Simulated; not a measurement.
The radon ion Rn3+, configuration [Hg] 6p3 (the NIST ground configuration). Method: scalar-relativistic Kohn-Sham, PBE, spin-polarised, spherical densities, point nucleus; open shells are filled with parallel spins first (spin-orbit coupling, left out, can overturn this in heavy ions); computed with a radial shooting solver on a logarithmic mesh with Libxc functionals.

Normalised radial functions P(r) = r R(r), r in bohr:

r	5p down
0.002581	0.0174
0.00347	0.0279
0.004666	0.0442
0.006323	0.0700
0.008502	0.1071
0.01143	0.1588
0.01537	0.2246
0.02066	0.2959
0.028	0.3503
0.03765	0.3406
0.05062	0.2159
0.06805	-0.0444
0.09223	-0.3637
0.124	-0.4949
0.1667	-0.2177
0.2241	0.3734
0.3013	0.7223
0.4084	0.2898
0.5491	-0.6461
0.7382	-1.2543
0.9925	-1.1043
1.334	-0.5685
1.808	-0.1658
2.431	-0.0270
3.269	-0.0020
4.395	-0.0001
5.909	0.0000

5p down: eigenvalue -158.85 eV, 3 radial nodes at r = 0.0652, 0.187, 0.450 bohr, <r> = 0.869 bohr, 90 % of the charge inside 1.24 bohr.

The calculation behind this took 0.32 s on one thread (processor not recorded).
